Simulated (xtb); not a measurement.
C$_{4}$H$_{3}$S, doublet, geometry from GFN2-xTB; GFN2-xTB with ALPB(water) in xtb 6.7.1.

A correct input:

The xtb input:
```
$ xtb mol.xyz --gfn 2 --chrg 0 --uhf 1 --alpb water --json

# file mol.xyz
8

S     -0.00127787     0.06970181     1.20878531
C     -0.01316788     1.23910850    -0.02540317
C      0.01247167    -1.17275513     0.00395312
C     -0.00754797     0.76302635    -1.27874893
C      0.00761731    -0.66385036    -1.25401862
H      0.02325580    -2.19950722     0.31126409
H     -0.01339697     1.35042145    -2.17665447
H      0.01434834    -1.25931936    -2.14986897
```

It converges to -13.20112 Eh.

Edit:
```diff
 # file mol.xyz
-8
+9
+C    -0.01316788    1.23910850   -0.02540317
```

**Question.** What does the program do after this edit?

**Answer.** The line of atom 2 was pasted twice. The program stops before any SCF cycle: `-1- Found *very* short distance of  0.000E+00 for C2-C3`.

Edit:
```diff
-C     -0.01316788     1.23910850    -0.02540317
+C    -0,01316788    1.23910850   -0.02540317
```

**Question.** Predict the outcome of the edited job.

**Answer.** A coordinate of atom 2 has a decimal comma. The run ends without an error and gives nearly the same energy, 8.5 µEh from the correct input's -13.20112 Eh.

Edit:
```diff
-$ xtb mol.xyz --gfn 2 --chrg 0 --uhf 1 --alpb water --json
+$ xtb mol.xyz --gfn 2 --chrg 1 --uhf 1 --alpb water --json
```

**Question.** What happens when this is run?

**Answer.** The charge was typed as 1. The run ends without an error, but with the wrong result: -12.79017 Eh against -13.20112 Eh for the correct input (257.9 kcal/mol). Signs: gap 0.15 eV in place of 3.25 eV; gradient norm 0.080 Eh/bohr in place of 0.003 Eh/bohr.

Edit:
```diff
-C     -0.01316788     1.23910850    -0.02540317
+Cc    -0.01316788    1.23910850   -0.02540317
```

**Question.** What happens when this is run?

**Answer.** The element symbol of atom 2 was typed as Cc. The program stops before any SCF cycle: `-1- Error: Cannot map symbol to atomic number`.
